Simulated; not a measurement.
Reactions of C4H8Cl2, SMILES `CCC(Cl)CCl`.

Gas-phase electronic energies from the program, PBE0-D4/def2-TZVP geometries. CCSD(T)/CBS adds triple-zeta CCSD(T) − MP2 to the extrapolated MP2 energy (def2 sets, frozen cores). This one scheme is used for every species. Elements past krypton have def2 core potentials. For Ge, Sn outer-core shells are correlated without core-valence functions, which leaves a few kJ/mol of doubt a bond. Scalar relativity is left out up to krypton. One conformer a species, not always the lowest.

(1) Order these by ΔE at CCSD(T)/CBS, lowest first. (An estimate is asked.)
A. `CCC(Cl)CCl` + `C[NH][SnH2][OH]` → `C[N](C)[SnH2][OH]` + `CC(Cl)CCl`
B. `CCC(Cl)CCl` + `[NH2][GeH2][OH]` → `[NH2][GeH]([OH])[CH2]Cl` + `CCCCl`
C. `CCC(Cl)CCl` + `CBS` → `CB(S)CCl` + `CCCCl`
D. `CCC(Cl)CCl` + `C[O][GeH]([OH])[O]C` → `CC[O][GeH]([O]C)[O]C` + `ClCCCl`
E. `CCC(Cl)CCl` + `C[O][GeH]([F])[SH]` → `C[O][GeH]([F])[S]C` + `CC(Cl)CCl`

Largest T1 diagnostic: 0.013, for `C[NH][SnH2][OH]`.

## Answers

(1) C (-30.1 kJ/mol), B (-22.0 kJ/mol), E (+12.7 kJ/mol), A (+29.8 kJ/mol), D (+61.5 kJ/mol).

Wall-clock times of runs on species here: PBE0-D4/def2-TZVP vibrational analysis (4 runs), 62 s to 3.3 min each. They ran on 2 to 4 threads of Arm Neoverse V1 or Intel Xeon Platinum 8488C (where recorded). Some shared hosts; development build.
